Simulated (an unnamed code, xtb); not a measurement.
Relative energy of two structures of CH3CaGa

We compare X, `[CH3][Ca][Ga]`, a triplet, with Y, a triplet given by its coordinates. Both are isolated molecules in the gas phase, relaxed with B3LYP-D3(BJ)/6-311G**.

X (Å):

```xyz
6

C    -0.7653    0.0091   -0.3476
Ca    1.4149    0.8472   -0.7870
Ga    3.4638    3.0346    0.0572
H    -1.4496    0.0922   -1.2042
H    -0.7809   -1.0474   -0.0437
H    -1.2357    0.5698    0.4741
```

Y (Å):

```xyz
6

C    -0.2730    0.4554   -0.2184
Ca    1.7421    0.0335   -1.5764
Ga    1.1968    2.2336    0.4948
H    -0.9255    0.6239   -1.0903
H    -0.1521   -0.6445   -0.1217
H    -0.8831    0.7363    0.6462
```

Close contacts (Å): C1–Ca2 2.47, C1–Ga3 2.41, Ca2–Ga3 3.07, C1–H4 1.10, C1–H5 1.11, C1–H6 1.09, Ca2–H5 2.48.

Problem. Estimate E(Y) − E(X) at the level CCSD(T)/def2-TZVPP.

Solution. Calculated at CCSD(T)/def2-TZVPP: E(Y) − E(X) = −1.39 kcal/mol, so structure Y lies lower.

How the difference moves with the method:

```csv
level,geometry,E(Y) − E(X) (kcal/mol),departure from the last row (kcal/mol),"job, with rough time for the two"
B3LYP-D3(BJ)/6-311G**,B3LYP-D3(BJ)/6-311G**,+0.16,+1.55,"optimisation, 8.2 min"
HF/def2-TZVPP,B3LYP-D3(BJ)/6-311G**,+1.22,+2.61,part of the CCSD(T) run
MP2/def2-TZVPP,B3LYP-D3(BJ)/6-311G**,−1.59,−0.20,part of the CCSD(T) run
CCSD(T)/def2-TZVPP,B3LYP-D3(BJ)/6-311G**,−1.39,,"single point, 7.3 min"
```

HF/def2-TZVPP puts the two in the other order. B3LYP-D3(BJ)/6-311G** finds them nearly level. The largest departure from CCSD(T)/def2-TZVPP is that of HF/def2-TZVPP, 2.61 kcal/mol. Levels run at GFN2-xTB geometries aren't shown. The triplet state of X needn't be its ground state. The triplet state of Y needn't be its ground state.

With harmonic frequencies from B3LYP-D3(BJ)/6-311G** (ideal gas, rigid rotor, one conformer each, 298.15 K, 1 atm): on the last row, ΔE + ΔZPE = −1.30 kcal/mol. A mode under 50 cm⁻¹ makes harmonic enthalpies and free energies unreliable, so none is given.

Open shells are spin-unrestricted. The correlated steps freeze 15 core orbitals; the filled d shell of Ga is correlated; the last core shell of Ca is correlated, in a basis made for valence electrons. Codes used: unnamed code; the last row on 2 threads of Arm Neoverse V1 on a shared host.
